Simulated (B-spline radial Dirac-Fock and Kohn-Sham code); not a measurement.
**Os²⁺: photoemission with 2570 eV photons**

System: osmium as Os²⁺ in the configuration [Xe] 4f14 5d6.

Method: independent-particle photoionisation in a Dirac-Hartree-Slater potential with a Latter tail, all multipoles, thresholds from Dirac-Fock ΔSCF. Computed with a radial atomic solver. The asymmetry parameter β is from the dipole term alone. Kinetic energies are from the vacuum level. Open shells are spread statistically over j, without multiplet splitting.

| subshell | electrons | binding (eV) | kinetic (eV) | σ (kb) | β |
| --- | --- | --- | --- | --- | --- |
| 3p3/2 | 4 | 2492.1 | 77.89 | 121 | 0.43 |
| 3d3/2 | 4 | 2061.4 | 508.6 | 224 | 0.73 |
| 3d5/2 | 6 | 1990.4 | 579.6 | ? | ? |
| 4s | 2 | 692.5 | 1877.5 | 11.7 | 1.92 |
| 4p1/2 | 2 | 582.8 | 1987.2 | 14.4 | 1.67 |
| 4p3/2 | 4 | 504.2 | 2065.8 | 31.4 | 1.67 |
| 4d3/2 | 4 | 324.1 | 2245.9 | 32.7 | 1.36 |
| 4d5/2 | 6 | 309.6 | 2260.4 | 45.9 | 1.35 |
| 4f5/2 | 6 | 79.97 | 2490.0 | 11.9 | 1.04 |
| 4f7/2 | 8 | 77.29 | 2492.7 | 15.0 | 1.02 |
| 5s | 2 | 121.7 | 2448.3 | 2.36 | 1.92 |
| 5p1/2 | 2 | 85.77 | 2484.2 | 2.45 | 1.72 |
| 5p3/2 | 4 | 73.56 | 2496.4 | 4.98 | 1.72 |
| 5d3/2 | 2.4 | 27.87 | 2542.1 | 1.65 | 1.41 |
| 5d5/2 | 3.6 | 26.76 | 2543.2 | 2.25 | 1.38 |

Task: What are σ and β for 3d5/2?

Result: σ = 317 kb, the largest of all subshells and 38 % of the total, and β = 0.87.

Run: 5.5 s of CPU time on 1 thread of Intel(R) Xeon(R) Platinum 8488C (shared host), peak memory 0.44 GiB.
